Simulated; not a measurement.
The numbers below are computed, except where a source is named.
Hs4+, configuration [Xe] 4f14 5d10 5f14 6s1 6p6 6d5 (not the ground configuration).

Level of theory: scalar-relativistic Kohn-Sham, LDA (Slater exchange, Perdew-Wang correlation), spin-polarised, spherical densities, finite nucleus; open shells are filled with parallel spins first (spin-orbit coupling, left out, can overturn this in heavy ions); Fermi nuclear charge, rms radius 5.97 fm (estimated from 0.836 A^(1/3) + 0.57 fm) (a radial shooting solver on a logarithmic mesh with Libxc functionals).

Energy parts (hartree):
part                        energy
total                  -42497.8809
kinetic                 54554.4495
electron-nucleus      -111586.8138
Hartree                 15149.4929
exchange-correlation     -615.0096

Orbitals (lengths in bohr, moments of r in powers of bohr; r(max) is where P^2 peaks; r(90%) holds 90 % of the orbital's charge):
| orbital | occ. | eigenvalue (hartree) | r(90%) | <r^2> | r(max) |
|---|---|---|---|---|---|
| 1s up | 1 | -6396.205 | 0.0199 | 0.0001600 | 0.005810 |
| 1s down | 1 | -6396.199 | 0.0199 | 0.0001600 | 0.005810 |
| 2s up | 1 | -1280.398 | 0.0696 | 0.002337 | 0.03685 |
| 2s down | 1 | -1280.388 | 0.0696 | 0.002337 | 0.03685 |
| 2p up | 3 | -987.5182 | 0.0717 | 0.002341 | 0.03348 |
| 2p down | 3 | -987.5092 | 0.0717 | 0.002341 | 0.03348 |
| 3s up | 1 | -340.7229 | 0.169 | 0.01513 | 0.1060 |
| 3s down | 1 | -340.7169 | 0.169 | 0.01513 | 0.1060 |
| 3p up | 3 | -262.1256 | 0.185 | 0.01765 | 0.1133 |
| 3p down | 3 | -262.1196 | 0.185 | 0.01765 | 0.1133 |
| 3d up | 5 | -210.4942 | 0.175 | 0.01498 | 0.09359 |
| 3d down | 5 | -210.4866 | 0.175 | 0.01498 | 0.09359 |
| 4s up | 1 | -96.32914 | 0.350 | 0.06780 | 0.2349 |
| 4s down | 1 | -96.31952 | 0.350 | 0.06780 | 0.2349 |
| 4p up | 3 | -70.84829 | 0.392 | 0.08408 | 0.2599 |
| 4p down | 3 | -70.83837 | 0.392 | 0.08407 | 0.2599 |
| 4d up | 5 | -51.19408 | 0.413 | 0.09064 | 0.2625 |
| 4d down | 5 | -51.18308 | 0.413 | 0.09063 | 0.2625 |
| 4f up | 7 | -32.36924 | 0.408 | 0.08291 | 0.2218 |
| 4f down | 7 | -32.35882 | 0.408 | 0.08290 | 0.2218 |
| 5s up | 1 | -25.23248 | 0.685 | 0.2653 | 0.4704 |
| 5s down | 1 | -25.21288 | 0.685 | 0.2653 | 0.4704 |
| 5p up | 3 | -16.82121 | 0.793 | 0.3518 | 0.5345 |
| 5p down | 3 | -16.80033 | 0.793 | 0.3515 | 0.5345 |
| 5d up | 5 | -9.79617 | 0.919 | 0.4592 | 0.5903 |
| 5d down | 5 | -9.76950 | 0.917 | 0.4577 | 0.5901 |
| 6s up | 1 | -5.61216 | 1.43 | 1.155 | 0.9506 |
| 6s down | 0 | -5.52730 | 1.43 | 1.143 | 0.9474 |
| 6p up | 3 | -3.45127 | 1.80 | 1.782 | 1.151 |
| 5f up | 7 | -3.35195 | 1.21 | 0.7410 | 0.6693 |
| 6p down | 3 | -3.33426 | 1.79 | 1.763 | 1.144 |
| 5f down | 7 | -3.30428 | 1.20 | 0.7277 | 0.6678 |
| 6d up | 5 | -1.74988 | 2.50 | 3.313 | 1.495 |
| 6d down | 0 | -1.61828 | 2.54 | 3.387 | 1.488 |

The highest occupied level is 6d up at -47.617 eV. The configuration is held as typed, so some empty levels lie below it. The density falls to 0.001 e/bohr^3 at r = 3.40 bohr. The spin density at the nucleus is 9154 e/bohr^3 (1s 26, 2s -3, 3s 5, 4s 3, 5s -2, 6s 9126). The electron density at the nucleus is 2.806e+07 e/bohr^3 (large components only). Summed over all electrons, <r^2> = 48.87 bohr^2, which gives a Langevin (diamagnetic) susceptibility term of -38.7 x 10^-6 cm^3/mol.

Run time: the calculation behind this took 0.44 s of wall time on one thread (processor not recorded).
